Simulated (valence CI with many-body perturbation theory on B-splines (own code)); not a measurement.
**Hyperfine factors and g values of Cf LIX**

Computed by relativistic CI+MBPT: four valence electrons over a frozen Dirac-Fock core [Kr], a basis of 7 s, 7 p, 8 d, 6 f, 4 g, 1 h functions for each j, with the one-electron correlation potential Σ1 (screened to all orders), the two-electron term Σ2, the three-electron term Σ3, Breit, model QED; selected single and double excitations, second order for the rest, scaled by the run's own slope (own B-spline code, finite nucleus).

No measured spectrum was set against this ion. As an estimate, large intervals hold to a few tenths of a per cent, small ones and those within an open d or f shell to about a per cent. Excitations out of the core, of the other parity, are not computed and may begin above about 204 eV (a cautious bound); beyond it only levels of the ground parity were kept, without lifetimes.

A/g_I is the dipole constant over the nuclear g factor μ/I (μ in nuclear magnetons, uniformly magnetised nucleus), B/Q the quadrupole constant per barn. Both hold the static response of the core; the bare values leave it out. Large factors of s and p1/2 electrons are usually good to 5 to 10 %; those of open d and f shells near neutrality can be off by tens of per cent, and small factors of p3/2, d and f electrons come from cancelling terms and can be off by a factor of two or in sign, in half-filled shells by more. B is blank for J = 1/2, where it vanishes, and for nearly pure S terms. Energies count from the lowest level. Levels with J = 0 are left out.

Levels are named by their leading jj configuration (3d3/2^4 stands for four electrons in 3d with j = 3/2), which in mixed levels can hold well under half, so a name can repeat and another be missing. Letters in brackets count levels of one name in rising energy.

```tsv
Level	E (eV)	g	A/g_I (MHz)	A/g_I bare	B/Q (MHz/b)	B/Q bare
(4d3/2^3 4d5/2) J=1	75.19	1.493	-11400	-8290	14300	13700
(4d3/2^3 4d5/2) J=4	82.57	1.050	51900	52100	489	-269
(4d3/2^3 4d5/2) J=2	84.64	1.170	35100	36000	62200	60300
(4d3/2^3 4d5/2) J=3	86.30	1.090	47000	47400	49300	47500
(4d3/2^2 4d5/2^2) J=2 [a]	155.18	1.345	5890	7920	27600	26700
(4d3/2^2 4d5/2^2) J=4 [a]	157.65	1.131	40700	41400	-25100	-24700
(4d3/2^2 4d5/2^2) J=3 [a]	158.47	1.195	30300	31400	9290	8910
(4d3/2^2 4d5/2^2) J=5	160.85	1.082	46200	46500	43300	41600
(4d3/2^2 4d5/2^2) J=6	162.95	1.063	49700	50000	56100	53900
(4d3/2^2 4d5/2^2) J=1	163.82	1.024	57800	57900	10700	10300
(4d3/2^2 4d5/2^2) J=3 [b]	165.14	1.039	54700	54800	8110	7820
(4d3/2^2 4d5/2^2) J=4 [b]	166.15	1.032	53300	53300	-8330	-7760
(4d3/2^2 4d5/2^2) J=2 [b]	166.97	1.063	49400	49600	29400	28400
(4d3/2^2 4d5/2^2) J=2 [c]	174.22	0.956	66600	66100	-9470	-9310
(4d3/2^2 4d5/2^2) J=4 [c]	177.10	1.168	35200	36200	82100	79400
(4d3/2^2 4d5/2^2) J=2 [d]	184.82	1.078	49100	49400	-39600	-38200
(4d3/2 4d5/2^3) J=4 [a]	237.97	1.182	31600	32600	-54700	-53100
(4d3/2 4d5/2^3) J=3 [a]	238.46	1.236	21400	22700	7620	7640
(4d3/2 4d5/2^3) J=1 [a]	241.40	1.075	41200	41400	19800	18800
(4d3/2 4d5/2^3) J=5	242.75	1.133	39500	40100	-34300	-33300
(4d3/2 4d5/2^3) J=6	243.25	1.086	45400	45800	69000	67100
(4d3/2 4d5/2^3) J=2 [a]	247.09	1.050	52700	52900	40000	38400
(4d3/2 4d5/2^3) J=3 [b]	248.26	1.083	46200	46600	9480	9620
(4d3/2 4d5/2^3) J=1 [b]	256.52	1.375	8050	10400	-37500	-36100
(4d3/2 4d5/2^3) J=3 [c]	256.82	1.055	50300	50400	69500	66800
(4d3/2 4d5/2^3) J=4 [b]	257.18	1.051	50600	50800	66400	64500
(4d3/2 4d5/2^3) J=2 [b]	258.76	1.116	42100	42700	-91700	-88500
(4d5/2^4) J=4	324.40	1.174	31600	32500	-57500	-55200
(4d5/2^4) J=2	329.54	1.151	32400	33100	42800	41200
```

The calculation behind this took 68 s (wall time) on one thread of Intel Xeon at 2.3 GHz. The host was shared with other jobs.
